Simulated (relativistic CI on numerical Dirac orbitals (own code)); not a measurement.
## Sensitivity of the levels of Og⁹⁹⁺ to α and to the nuclear radius

Calculated at this level of theory: Dirac-Coulomb-Breit CI, separate exchange-only KLI orbitals for each configuration, derivatives by finite differences, unscaled Slater integrals, QED left out (own radial code, finite nucleus).

Configuration list (outside the closed core [Ne]): 3s2.3p6.3d, 3s2.3p5.3d2, 3s2.3p4.3d3, 3s.3p6.3d2, 3p6.3d3, 3s2.3p6.4s, 3s.3p5.3d3, 3s2.3p6.4p. Levels of other configurations are missing.

With x = (α/α₀)² − 1 an excitation energy changes as ω = ω₀ + qx; K = 2q/ω₀ is the relative enhancement. Terms are leading LS components, so labels can repeat. The field-shift factor is F = δν/δ⟨r²⟩ for the transition from the lowest level.

Lowest level 3s2.3p6.3d 2D_3/2.

| Level | ω₀ (cm⁻¹) | q (cm⁻¹) | F (GHz/fm²) |
| --- | --- | --- | --- |
| 3s2.3p5.3d2 4D°_3/2 | 3943703 | 536300 | 1760 |
| 3s2.3p5.3d2 4D°_1/2 | 4029876 | 557100 | 1780 |
| 3s2.3p5.3d2 4F°_5/2 | 4039680 | 513500 | 1780 |
| 3s2.3p5.3d2 2G°_7/2 | 4039929 | 482900 | 1790 |
| 3s2.3p5.3d2 2P°_3/2 | 4448130 | 584000 | 1830 |
| 3s2.3p6.3d 2D_5/2 | 5351478 | 5.654e+06 | 2340 |
| 3s2.3p4.3d3 2D_3/2 | 8092925 | 1.122e+06 | 3710 |
| 3s2.3p4.3d3 4P_1/2 | 8182719 | 1.148e+06 | 3710 |
| 3s2.3p4.3d3 2F_7/2 | 8187011 | 1.075e+06 | 3730 |
| 3s2.3p4.3d3 2D_5/2 | 8195053 | 1.101e+06 | 3690 |
| 3s2.3p4.3d3 2D_3/2 | 8516941 | 1.154e+06 | 3670 |
| 3s2.3p5.3d2 4D°_5/2 | 9189703 | 6.161e+06 | 4110 |
| 3s2.3p5.3d2 4G°_9/2 | 9220678 | 6.103e+06 | 4170 |
| 3s2.3p5.3d2 4F°_7/2 | 9292318 | 6.133e+06 | 4160 |
| 3s2.3p5.3d2 2H°_11/2 | 9357503 | 6.06e+06 | 4190 |
| 3s2.3p5.3d2 4D°_3/2 | 9367019 | 6.167e+06 | 4110 |
| 3s2.3p5.3d2 4P°_5/2 | 9379549 | 6.146e+06 | 4140 |
| 3s2.3p5.3d2 2G°_7/2 | 9399533 | 6.118e+06 | 4130 |
| 3s2.3p5.3d2 2S°_1/2 | 9525161 | 6.18e+06 | 4100 |
| 3s2.3p5.3d2 2G°_7/2 | 9574126 | 6.142e+06 | 4140 |
| 3s2.3p5.3d2 4D°_5/2 | 9611189 | 6.177e+06 | 4160 |
| 3s2.3p5.3d2 2G°_9/2 | 9628729 | 6.118e+06 | 4150 |
| 3s2.3p5.3d2 4S°_3/2 | 9679679 | 6.204e+06 | 4150 |

At this charge energies of transitions that change n are usually good to better than 1 %, and those within a shell (Δn = 0) to a few per cent.

**Question.** Which transition from the lowest level has the largest |K|?

**Answer.** 3s2.3p6.3d 2D_5/2 at 5351478 cm⁻¹, K = 2.11.
